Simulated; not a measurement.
One start relaxed at several levels (unnamed code in def2-TZVP; correlated levels with the program's default frozen cores; the program runs unrestricted): ScH, multiplicity 5.

```xyz
2

Sc    -0.0364    -0.0088    -0.9960
H      0.0364     0.0088     0.9960
```
Charge 0, spin multiplicity 5.

CCSD(T) started from a stationary point reached with PBE0/def2-TZVP. Bonds are judged by distance (1.2 times the sum of covalent radii, 1.32 for bridging hydrogen, 1.5 where pieces are held stiffly; atoms across a flat four-ring of two O, N, S or halogen bridges, and doubly bridged s-block atoms, are not joined).

The multiplicity alone is fixed; the levels may sit in different spatial states.

```csv
level,first stationary point,lowering from it (kcal/mol),final structure,point group,lowest mode (cm⁻¹),"rough cost (core-s, shared machine)"
PBE,shallow minimum of a very loose contact (lowest mode 35 cm⁻¹),0.0,separated Sc + H (closest contact Sc···H 5.4 Å),C∞v,35,100
r2SCAN,shallow minimum of a very loose contact (lowest mode 37 cm⁻¹),0.0,separated Sc + H (closest contact Sc···H 5.0 Å),C∞v,37,400
B3LYP (VWN5),"no bound minimum reached, the pieces drift apart",0.0,separated Sc + H (closest contact Sc···H 6.5 Å),C∞v,-,200
PBE0,shallow minimum of a very loose contact (lowest mode 24 cm⁻¹),0.0,separated Sc + H (closest contact Sc···H 5.6 Å),C∞v,24,100
CCSD(T),shallow minimum of a very loose contact (lowest mode 33 cm⁻¹),0.0,separated Sc + H (closest contact Sc···H 5.6 Å),C∞v,33,200 (from a pre-relaxed start)
```

Which piece holds the spin is not read from the run. Distances between the pieces and their soft modes are only loosely converged.
PBE: At this level the state lies 71.0 kcal/mol above the end found at multiplicity 1, a state with doubts of its own.
PBE, r2SCAN, B3LYP (VWN5), PBE0: At the end point <S²> = 6.00.
r2SCAN: At this level the state lies 68.9 kcal/mol above the end found at multiplicity 3.
B3LYP (VWN5): At this level the state lies 74.9 kcal/mol above the end found at multiplicity 1, a state with doubts of its own.
PBE0: At this level the state lies 69.4 kcal/mol above the end found at multiplicity 3.
CCSD(T): At this level the state lies 80.4 kcal/mol above the end found at multiplicity 3.
CCSD(T): At the end point <S²> of the reference = 6.00.
CCSD(T): Frozen core orbitals: 5, fewer than the noble-gas cores hold.
